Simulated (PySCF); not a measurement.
The aim was a calculation of C$_{5}$H$_{7}$FO$_{3}$ (SMILES C=C(F)C(=O)OCCO), singlet, at a GFN2-xTB geometry with M062X/STO-3G run with PySCF.

PySCF was given this input:
```python
from pyscf import gto, scf, dft

mol = gto.M(
    atom='''
C     2.15573175   -1.28139252    0.15319051
C     2.15573175   -1.28139252    0.15319051
C     1.88249419   -0.05214001    0.56265108
F     2.80713338    0.67781153    1.20854290
C     0.58121896    0.66182709    0.39996774
O     0.32309313    1.72967712    0.88697556
O    -0.25879003   -0.04343278   -0.36276187
C    -1.55289247    0.52624254   -0.54928930
C    -2.38958239   -0.43327945   -1.38303749
O    -2.82045466   -1.48569687   -0.55395323
H     3.12143483   -1.72351365    0.32517004
H     1.40635785   -1.85668018   -0.35557155
H    -1.45184089    1.49413494   -1.05114403
H    -2.02423289    0.67871011    0.42662084
H    -1.77736006   -0.80935513   -2.21323218
H    -3.24895019    0.11676957   -1.79191564
H    -3.30221676   -2.13229494   -1.07979227
''',
    basis='sto-3g',
    verbose=4,
)

mf = dft.RKS(mol)
mf.xc = 'm062x'
mf.kernel()
mf.analyze()
```

It wrote (shortened):

```
PySCF version 2.14.0

[INPUT] verbose = 4
[INPUT] num. atoms = 17
[INPUT] num. electrons = 76
[INPUT] charge = 0
[INPUT] spin (= nelec alpha-beta = 2S) = 0
[INPUT] symmetry False subgroup None
[INPUT] Mole.unit = angstrom
[INPUT] Symbol           X                Y                Z      unit          X                Y                Z       unit  Magmom
[INPUT]  1 C      2.155731750000  -1.281392520000   0.153190510000 AA    4.073742605529  -2.421480920866   0.289488108782 Bohr   0.0
[INPUT]  2 C      2.155731750000  -1.281392520000   0.153190510000 AA    4.073742605529  -2.421480920866   0.289488108782 Bohr   0.0
[INPUT]  3 C      1.882494190000  -0.052140010000   0.562651080000 AA    3.557398450185  -0.098530339032   1.063256444891 Bohr   0.0
[INPUT]  4 F      2.807133380000   0.677811530000   1.208542900000 AA    5.304713283325   1.280878155772   2.283815090788 Bohr   0.0
[INPUT]  5 C      0.581218960000   0.661827090000   0.399967740000 AA    1.098344652805   1.250671941918   0.755829487261 Bohr   0.0
[INPUT]  6 O      0.323093130000   1.729677120000   0.886975560000 AA    0.610557528428   3.268616040726   1.676140887583 Bohr   0.0
[INPUT]  7 O     -0.258790030000  -0.043432780000  -0.362761870000 AA   -0.489042280468  -0.082076059028  -0.685520582735 Bohr   0.0
[INPUT]  8 C     -1.552892470000   0.526242540000  -0.549289300000 AA   -2.934541469199   0.994454275695  -1.038006340154 Bohr   0.0
[INPUT]  9 C     -2.389582390000  -0.433279450000  -1.383037490000 AA   -4.515656269184  -0.818779495902  -2.613562076106 Bohr   0.0
[INPUT] 10 O     -2.820454660000  -1.485696870000  -0.553953230000 AA   -5.329886854153  -2.807560188424  -1.046819890518 Bohr   0.0
[INPUT] 11 H      3.121434830000  -1.723513650000   0.325170040000 AA    5.898656944378  -3.256968770449   0.614482319514 Bohr   0.0
[INPUT] 12 H      1.406357850000  -1.856680180000  -0.355571550000 AA    2.657631169632  -3.508617041108  -0.671932847187 Bohr   0.0
[INPUT] 13 H     -1.451840890000   1.494134940000  -1.051144030000 AA   -2.743581658545   2.823505829743  -1.986374334172 Bohr   0.0
[INPUT] 14 H     -2.024232890000   0.678710110000   0.426620840000 AA   -3.825245774437   1.282576225873   0.806196546632 Bohr   0.0
[INPUT] 15 H     -1.777360060000  -0.809355130000  -2.213232180000 AA   -3.358723738141  -1.529459533212  -4.182402670274 Bohr   0.0
[INPUT] 16 H     -3.248950190000   0.116769570000  -1.791915640000 AA   -6.139626051454   0.220662506983  -3.386229797925 Bohr   0.0
[INPUT] 17 H     -3.302216760000  -2.132294940000  -1.079792270000 AA   -6.240285280349  -4.029453453396  -2.040511661722 Bohr   0.0

WARN: Atoms [0 1] have the same coordinates

WARN: Atoms [1 0] have the same coordinates

Traceback (most recent call last):
  File "input.py", line 3, in <module>
  File "site-packages/pyscf/gto/mole.py", line 119, in M
  File "site-packages/pyscf/gto/mole.py", line 2624, in build
  File "site-packages/pyscf/gto/mole.py", line 2854, in dump_input
  File "site-packages/pyscf/gto/mole.py", line 2440, in enuc
  File "site-packages/pyscf/gto/mole.py", line 1545, in classical_coulomb_energy
RuntimeError: Ill geometry
```

### Question
Find the mistake and give the fix.

### Answer
The line of atom 1 was pasted twice. The program stops before any SCF cycle: `RuntimeError: Ill geometry`. Mend: delete the second copy.
```diff
     atom='''
-C     2.15573175   -1.28139252    0.15319051
```
The mended run converges to -513.23778 Eh.
